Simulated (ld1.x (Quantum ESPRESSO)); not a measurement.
# Before and after: TM potential for astatine

- Element: astatine (At)
- Generator: ld1.x (Quantum ESPRESSO) 7.5
- Type: norm-conserving Troullier–Martins (Kleinman–Bylander form)
- Functional: PBE
- Relativity: scalar-relativistic
- Frozen core: [Xe] 4f14 5d10
- Valence charge: 7
- Reference configuration: 6s2 6p5
- Partial waves: 6s (bound): rc 1.85 bohr; 6p (bound): rc 1.85 bohr; 6d channel at -0.1 Ry: rc 1.65 bohr
- Local potential: all-electron potential smoothed inside 1.40 bohr (lloc = -1)
- Core correction: none

All-electron outer shells of the reference configuration (PBE, scalar-relativistic, ld1.x):

```
shell  level (eV)  outermost node (bohr)  outermost maximum (bohr)
   5p     -116.83                   0.46                      0.82
   5d      -39.62                   0.49                      0.97
   6s      -19.37                   0.93                      1.70
   6p       -6.67                   1.07                      2.19
```

Change: wave 6p (bound): rc 1.85 bohr becomes 6p (bound): rc 1.52 bohr.

Cutoffs: the cutoffs (Ry, on a coarse ladder) from which the occupation-weighted sum of valence levels, in a spherical-Bessel basis at the reference potential, stays within 10 and 1 mRy of its value at 400 Ry; they do not see the model core or the augmentation charge, which bear on the density cutoff. Errors are all-electron minus pseudo energies relative to the spin-unpolarised reference configuration.

**Question.** What does the change do?

**Answer.** The potential gets harder (35 Ry and 70 Ry → 140 Ry and 180 Ry); both files keep a bound ghost (d, p, s); of the 7 tests that both files solve, the error grows in 5 and shrinks in 2 by more than 15 % and 0.3 meV (median size 8.8 → 14.2 meV). A smaller radius makes the pseudo-wave follow the all-electron one further in, where it bends more sharply, so more plane waves are needed.

| quantity | base | changed |
| --- | --- | --- |
| cutoff, loose | 35 Ry | 140 Ry |
| cutoff, tight | 70 Ry | 180 Ry |
| loose cutoff by channel (10 mRy a level) | s 25 Ry, p 25 Ry | s 25 Ry, p 110 Ry |
| bound ghosts | s, d, p | s, d, p |
| error for 6s2 6p4, meV [ΔE 10.48 eV] | -8.8 | -14 |
| error for 6s2 6p3, meV [ΔE 29.19 eV] | -36 | -58 |
| error for 6s2 6p2, meV [ΔE 56.81 eV] | -87 | -119 |
| error for 6s1 6p5, meV [ΔE 24.02 eV] | -9.4 | +5.7 |
| error for 6s2 6p4.5, meV [ΔE 4.27 eV] | -2.8 | -4.0 |
| error for 6s2 6p5.3, meV [ΔE -1.68 eV] | +0.6 | +0.2 |
| error for 6s1 6p6, meV [ΔE 12.87 eV] | +5.2 | +66 |
| s: phases at 1.99 bohr within 0.05 rad from the reference energy up to (Ry; the scan ends near 5) | 3.2 | 3.2 |
| p: phases at 1.99 bohr within 0.05 rad from the reference energy up to (Ry; the scan ends near 5) | to the end of the scan | to the end of the scan |
| d: phases at 1.99 bohr within 0.05 rad from the reference energy up to (Ry; the scan ends near 5) | 1.1 | 1.1 |

 A true bound ghost makes a file unfit for plane-wave use even where its test errors are small: the radial tests pick states by their node count and pass the ghost by.

Cost: of two timed runs behind this, the shorter took 3 s of wall time and the longer 3.2 s, on one thread (processor not recorded).
